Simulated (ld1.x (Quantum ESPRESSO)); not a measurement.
## Rb (Z = 37): PAW pseudisation with PBE, scalar-relativistic reference atom.

- Element: Rb (Z = 37)
- Generator: ld1.x (Quantum ESPRESSO) 7.5
- Type: PAW
- Functional: PBE
- Relativity: scalar-relativistic
- Frozen core: [Ar] 3d10
- Valence charge: 9
- Reference configuration: 4s2 4p6 5s1 5p0
- Partial waves: 4s (bound): rcut 2.40, rcutus 2.80 bohr; 5s (bound): rcut 2.40, rcutus 2.80 bohr; 4p (bound): rcut 2.35, rcutus 2.80 bohr; 5p (bound, empty): rcut 2.35, rcutus 2.80 bohr; 4d channel at 0.2 Ry: rcut 2.45, rcutus 2.80 bohr; 4d channel at 2.15 Ry: rcut 2.45, rcutus 2.80 bohr
- Local potential: all-electron potential smoothed inside 2.65 bohr (lloc = -1)
- Core correction: Bessel-smoothed model core inside 2.85 bohr
- Augmentation charge: PSQ, radius 1.80 bohr

Problem. Does the generator finish with these settings?

Solution. No. ld1.x (Quantum ESPRESSO) 7.5 stopped with "new_paw_hamiltonian: negative rho": the spherical valence density built from the smooth waves and the augmentation charge turned negative at some radius.

The run behind this lasted 0.18 s of wall time on one thread (processor not recorded).
